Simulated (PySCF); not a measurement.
# Electron correlation in Cm⁶⁹⁺ (curium, charge +69)

[Ar] 3d9, 2D determinant. Computed with PySCF 2.14 in an uncontracted even-tempered set (17 s from 21 bohr⁻², ratio 2.5; 13 p from 28 bohr⁻², ratio 2.5; 7 d from 28 bohr⁻², ratio 2.5; 4 f from 110 bohr⁻², ratio 2.7; 3 g from 170 bohr⁻², ratio 2.7), with scalar relativity by spin-free X2C-1e. Frozen: [Ne]; 17 electrons correlated; the 24 highest virtual orbitals of each spin left out.

MP2 pair energies summed by pair of shells (mhartree):

```tsv
pair	energy	share (%)
3d-3d	-334.63	45.0
3p-3d	-239.83	32.3
3p-3p	-71.08	9.6
3s-3d	-55.21	7.4
3s-3p	-36.99	5.0
3s-3s	-5.78	0.8
```

Total MP2 correlation energy: -743.51 mhartree.

At this charge the one-electron X2C treatment keeps the bare 1/r₁₂, with no two-electron picture change or Breit term. The effect here is smaller than on the frozen 1s shell; and a scalar Hamiltonian misses the large spin-orbit splitting of the p shells, which matters for ns² → np² pairs.
